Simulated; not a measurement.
Results of a calculation; reference values are marked as such.
Species: the einsteinium ion Es71+. Configuration: [Ar] 3d10. Code: a radial shooting solver on a logarithmic mesh with Libxc functionals. Model: scalar-relativistic Kohn-Sham, PBEsol, spin-polarised, spherical densities, finite nucleus; Fermi nuclear charge, rms radius 5.85 fm (estimated from 0.836 A^(1/3) + 0.57 fm).

Normalised radial functions P(r) = r R(r), r in bohr:

r,2p,3d
0.00108,0.0590,0.0002
0.00134,0.0827,0.0003
0.001663,0.1159,0.0006
0.002064,0.1621,0.0010
0.002541,0.2235,0.0018
0.003154,0.3110,0.0031
0.003914,0.4306,0.0055
0.004858,0.5927,0.0097
0.006029,0.8089,0.0168
0.007483,1.0919,0.0293
0.009287,1.4528,0.0504
0.01143,1.8794,0.0843
0.01419,2.3992,0.1420
0.01761,2.9727,0.2350
0.02186,3.5478,0.3801
0.02713,4.0401,0.5975
0.03367,4.3397,0.9066
0.04179,4.3357,1.3161
0.05145,3.9812,1.7904
0.06386,3.2712,2.3097
0.07925,2.3487,2.7490
0.09836,1.4284,2.9661
0.1221,0.7084,2.8394
0.1515,0.2733,2.3486
0.188,0.0773,1.6232
0.2315,0.0160,0.9222
0.2873,0.0020,0.3917
0.3566,0.0001,0.1183
0.4426,0.0000,0.0233

2p: eigenvalue -26420 eV, 0 radial nodes, <r> = 0.0486 bohr, 90 % of the charge inside 0.0796 bohr. 3d: eigenvalue -8987.7 eV, 0 radial nodes, <r> = 0.122 bohr, 90 % of the charge inside 0.187 bohr.

Time and hardware: the run behind this took 0.13 s of wall time on one thread (processor not recorded).
